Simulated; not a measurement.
Cost and result up the ladder for Ag(CO)(CN) (AgC₂NO) (5 atoms). Charge 0, multiplicity 1. Geometry: PBE0-D4/def2-SVP.

```csv
atom,x (Å),y (Å),z (Å)
Ag1,-0.001,0.002,0.004
C2,0.839,1.633,0.888
O3,1.304,2.533,1.374
C4,-0.833,-1.618,-0.879
N5,-1.310,-2.550,-1.388
```

The program on 2 threads of AMD EPYC 9R45 on a shared host. Times are rough, and most runs start from the orbitals of an earlier one. ωB97M-V/def2-TZVP serves as the yardstick here, not as an exact answer. Differences are given only for rows in sets of like size (and for xTB, whose basis is part of the method), since another set adds its own error. Binding counts from free atoms at the same level (Ag doublet, C triplet, O triplet, N quartet; other spins of the atoms weren't run), without zero-point energy or a counterpoise term.

In the def2 sets Ag takes a core potential; there is no spin–orbit coupling. B3LYP takes the VWN-RPA correlation. HSE06 is defined as in plane-wave codes, on full-range PBE exchange. Correlated methods freeze 4 core orbitals; core or outer-core shells of Ag are correlated, in sets that lack core-valence functions.

Correlated methods converge slowly with the basis.

| level | functions | wall time |
| --- | --- | --- |
| PBE-D4/def2-SVP | 87 | 0.5 s |
| LDA (SPW92)/def2-TZVP | 164 | 0.55 s |
| HF/def2-TZVP | 164 | 0.6 s |
| PBE0-D4/def2-SVP | 87 | 0.75 s |
| PBE-D4/def2-TZVP | 164 | 0.85 s |
| PBE0-D4/def2-TZVP | 164 | 1.1 s |
| HSE06-D4/def2-TZVP | 164 | 1.2 s |
| PBE-D4/def2-TZVPD | 191 | 1.2 s |
| B3LYP-D4/def2-TZVP | 164 | 1.3 s |
| r2SCAN-D4/def2-TZVP (with forces) | 164 | 1.8 s |
| r2SCAN-D4/def2-TZVPD | 191 | 1.8 s |
| PBE-QIDH/def2-TZVP | 164 | 2 s |
| ωB97X-V/def2-TZVP | 164 | 3.2 s |
| ωB97M-V/def2-TZVP | 164 | 3.3 s |

Estimate what each level gives for the binding energy per atom (eV).


```csv
level,binding energy per atom (eV),difference from ωB97M-V/def2-TZVP (eV),remarks
PBE-D4/def2-SVP,5.10,–,–
LDA (SPW92)/def2-TZVP,5.71,0.90,–
HF/def2-TZVP,2.89,-1.92,–
PBE0-D4/def2-SVP,4.79,–,–
PBE-D4/def2-TZVP,5.06,0.25,–
PBE0-D4/def2-TZVP,4.76,-0.05,–
HSE06-D4/def2-TZVP,4.76,-0.05,–
PBE-D4/def2-TZVPD,5.06,0.25,–
B3LYP-D4/def2-TZVP,4.73,-0.08,–
r2SCAN-D4/def2-TZVP (with forces),4.78,-0.03,–
r2SCAN-D4/def2-TZVPD,4.78,-0.03,–
PBE-QIDH/def2-TZVP,4.71,-0.10,test for broken spin undecided
ωB97X-V/def2-TZVP,4.78,-0.03,–
ωB97M-V/def2-TZVP,4.81,0.00,–
```
